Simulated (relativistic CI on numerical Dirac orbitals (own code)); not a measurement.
# Cn XLVII: q coefficients and field-shift factors

These numbers are calculated, not measured: Dirac-Coulomb-Breit CI, orbitals from a KLI potential per configuration, derivatives by finite differences, unscaled Slater integrals, QED left out (own radial code, finite nucleus).

CI space (outside the closed core [Kr] 4d10 4f14): 5s2 5p4, 5s2 5p3 5d, 5s 5p5, 5s2 5p2 5d2, 5p6, 5s2 5p3 5f, 5s 5p4 5d, 5s2 5p2 5f2. Levels of other configurations are missing.

With x = (α/α₀)² − 1 an excitation energy changes as ω = ω₀ + qx; K = 2q/ω₀ is the relative enhancement. Terms are leading LS components, so labels can repeat. The field-shift factor is F = δν/δ⟨r²⟩ for the transition from the lowest level.

Lowest level 5s2 5p4 3P_2.

| Level | ω₀ (cm⁻¹) | q (cm⁻¹) | K | F (GHz/fm²) |
| --- | --- | --- | --- | --- |
| 5s2 5p4 1S_0 | 65510 | 1815 | 0.0554 | 16.1 |
| 5s2 5p3 5d 3D°_2 | 1372088 | 81020 | 0.118 | 341 |
| 5s2 5p3 5d 3P°_0 | 1392206 | 80860 | 0.116 | 350 |
| 5s2 5p3 5d 3D°_1 | 1402071 | 88810 | 0.127 | 287 |
| 5s2 5p3 5d 3F°_3 | 1402752 | 83570 | 0.119 | 356 |
| 5s2 5p3 5d 3F°_4 | 1732678 | 441300 | 0.509 | 486 |
| 5s2 5p3 5d 3D°_2 | 1773162 | 461200 | 0.52 | 338 |
| 5s2 5p3 5d 3D°_3 | 1853948 | 452800 | 0.488 | 457 |
| 5s2 5p3 5d 3D°_1 | 1879078 | 455400 | 0.485 | 435 |
| 5s2 5p4 3P_1 | 2123266 | 3.765e+06 | 3.55 | -7530 |
| 5s2 5p4 1D_2 | 2152180 | 3.751e+06 | 3.49 | -7510 |
| 5s2 5p2 5d2 3F_2 | 2749125 | 188000 | 0.137 | 548 |
| 5s2 5p2 5d2 3P_0 | 2812576 | 192700 | 0.137 | 545 |
| 5s 5p5 3P°_2 | 3091737 | 3.97e+06 | 2.57 | -32100 |
| 5s2 5p2 5d2 3F_3 | 3143816 | 560000 | 0.356 | 641 |
| 5s2 5p2 5d2 1G_4 | 3168614 | 543700 | 0.343 | 663 |
| 5s2 5p2 5d2 3P_2 | 3172037 | 560200 | 0.353 | 640 |
| 5s 5p5 1P°_1 | 3187560 | 3.949e+06 | 2.48 | -30700 |
| 5s2 5p2 5d2 3P_1 | 3187603 | 565500 | 0.355 | 615 |
| 5s2 5p3 5f 3F_3 | 3449485 | 487900 | 0.283 | 407 |
| 5s2 5p3 5d 3F°_2 | 3468792 | 3.855e+06 | 2.22 | -7200 |
| 5s2 5p3 5d 5D°_1 | 3469889 | 3.858e+06 | 2.22 | -7540 |
| 5s2 5p3 5f 3F_2 | 3473037 | 499100 | 0.287 | 482 |

At this charge energies of transitions that change n are usually good to better than 1 %, and those within a shell (Δn = 0) to a few per cent.
